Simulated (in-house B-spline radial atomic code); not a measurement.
Successive ionisation energies of lawrencium; each step leads to the configuration of the next row (after the last: [Kr] 4d10). NIST's values go from ground level to ground level; the uncertainty of those that are theory runs from under 0.1 % in few-electron ions to several per cent in heavy many-electron ones. Computed with a B-spline radial code for spherical atoms: non-relativistic Hartree-Fock, average of the configuration, point nuclei.

This level leaves out relativity, spin-orbit splitting included, which matters for heavy ions.

```json
{"ion": "Lr40+", "configuration": "[Kr] 4d10 4f14 5s2 5p1", "ionisation energy (eV)": "1448.8", "tabulated value (eV)": "1620", "tabulated kind": "tabulated theory", "computed minus tabulated (eV)": "-171", "highest orbital": "5p", "largest mean radius (bohr)": "0.57131"}
{"ion": "Lr41+", "configuration": "[Kr] 4d10 4f14 5s2", "ionisation energy (eV)": "1554.5", "tabulated value (eV)": "1760", "tabulated kind": "tabulated theory", "computed minus tabulated (eV)": "-206", "highest orbital": "5s", "largest mean radius (bohr)": "0.56298"}
{"ion": "Lr42+", "configuration": "[Kr] 4d10 4f14 5s1", "ionisation energy (eV)": "?", "tabulated value (eV)": "?", "tabulated kind": "tabulated theory", "computed minus tabulated (eV)": "?", "highest orbital": "?", "largest mean radius (bohr)": "?"}
{"ion": "Lr43+", "configuration": "[Kr] 4d10 4f14", "ionisation energy (eV)": "2211.6", "tabulated value (eV)": "2010", "tabulated kind": "tabulated theory", "computed minus tabulated (eV)": "202", "highest orbital": "4f", "largest mean radius (bohr)": "0.30907"}
{"ion": "Lr44+", "configuration": "[Kr] 4d10 4f13", "ionisation energy (eV)": "2291.4", "tabulated value (eV)": "2100", "tabulated kind": "tabulated theory", "computed minus tabulated (eV)": "191", "highest orbital": "4f", "largest mean radius (bohr)": "0.30785"}
{"ion": "Lr45+", "configuration": "[Kr] 4d10 4f12", "ionisation energy (eV)": "2372.1", "tabulated value (eV)": "2190", "tabulated kind": "tabulated theory", "computed minus tabulated (eV)": "182", "highest orbital": "4f", "largest mean radius (bohr)": "0.30662"}
{"ion": "Lr46+", "configuration": "[Kr] 4d10 4f11", "ionisation energy (eV)": "2453.9", "tabulated value (eV)": "2290", "tabulated kind": "tabulated theory", "computed minus tabulated (eV)": "164", "highest orbital": "4f", "largest mean radius (bohr)": "0.3054"}
{"ion": "Lr47+", "configuration": "[Kr] 4d10 4f10", "ionisation energy (eV)": "2536.7", "tabulated value (eV)": "2380", "tabulated kind": "tabulated theory", "computed minus tabulated (eV)": "157", "highest orbital": "4f", "largest mean radius (bohr)": "0.30417"}
{"ion": "Lr48+", "configuration": "[Kr] 4d10 4f9", "ionisation energy (eV)": "?", "tabulated value (eV)": "?", "tabulated kind": "tabulated theory", "computed minus tabulated (eV)": "?", "highest orbital": "?", "largest mean radius (bohr)": "?"}
{"ion": "Lr49+", "configuration": "[Kr] 4d10 4f8", "ionisation energy (eV)": "2705.3", "tabulated value (eV)": "2570", "tabulated kind": "tabulated theory", "computed minus tabulated (eV)": "135", "highest orbital": "4f", "largest mean radius (bohr)": "0.30172"}
{"ion": "Lr50+", "configuration": "[Kr] 4d10 4f7", "ionisation energy (eV)": "2791.1", "tabulated value (eV)": "2670", "tabulated kind": "tabulated theory", "computed minus tabulated (eV)": "121", "highest orbital": "4f", "largest mean radius (bohr)": "0.3005"}
{"ion": "Lr51+", "configuration": "[Kr] 4d10 4f6", "ionisation energy (eV)": "?", "tabulated value (eV)": "?", "tabulated kind": "tabulated theory", "computed minus tabulated (eV)": "?", "highest orbital": "?", "largest mean radius (bohr)": "?"}
{"ion": "Lr52+", "configuration": "[Kr] 4d10 4f5", "ionisation energy (eV)": "2965.6", "tabulated value (eV)": "2860", "tabulated kind": "tabulated theory", "computed minus tabulated (eV)": "106", "highest orbital": "4f", "largest mean radius (bohr)": "0.29806"}
{"ion": "Lr53+", "configuration": "[Kr] 4d10 4f4", "ionisation energy (eV)": "3054.3", "tabulated value (eV)": "2960", "tabulated kind": "tabulated theory", "computed minus tabulated (eV)": "94", "highest orbital": "4f", "largest mean radius (bohr)": "0.29684"}
{"ion": "Lr54+", "configuration": "[Kr] 4d10 4f3", "ionisation energy (eV)": "3144.0", "tabulated value (eV)": "3060", "tabulated kind": "tabulated theory", "computed minus tabulated (eV)": "84", "highest orbital": "4f", "largest mean radius (bohr)": "0.29563"}
{"ion": "Lr55+", "configuration": "[Kr] 4d10 4f2", "ionisation energy (eV)": "3234.7", "tabulated value (eV)": "3150", "tabulated kind": "tabulated theory", "computed minus tabulated (eV)": "85", "highest orbital": "4f", "largest mean radius (bohr)": "0.29442"}
{"ion": "Lr56+", "configuration": "[Kr] 4d10 4f1", "ionisation energy (eV)": "3326.4", "tabulated value (eV)": "3250", "tabulated kind": "tabulated theory", "computed minus tabulated (eV)": "76", "highest orbital": "4f", "largest mean radius (bohr)": "0.29321"}
```

(1) Fill in the row of Lr42+.

(2) Fill in the row of Lr48+.

(3) Fill in the row of Lr51+.

Results:

(1) ionisation energy (eV): 1597.4; tabulated value (eV): 1810; computed minus tabulated (eV): -213; highest orbital: 5s; largest mean radius (bohr): 0.56004.

(2) ionisation energy (eV): 2620.5; tabulated value (eV): 2470; computed minus tabulated (eV): 151; highest orbital: 4f; largest mean radius (bohr): 0.30294.

(3) ionisation energy (eV): 2877.8; tabulated value (eV): 2780; computed minus tabulated (eV): 98; highest orbital: 4f; largest mean radius (bohr): 0.29928.

Timing: 18 timed runs behind this took 0.05 to 0.26 s of wall time each (median 0.09 s), on one thread (processor not recorded).
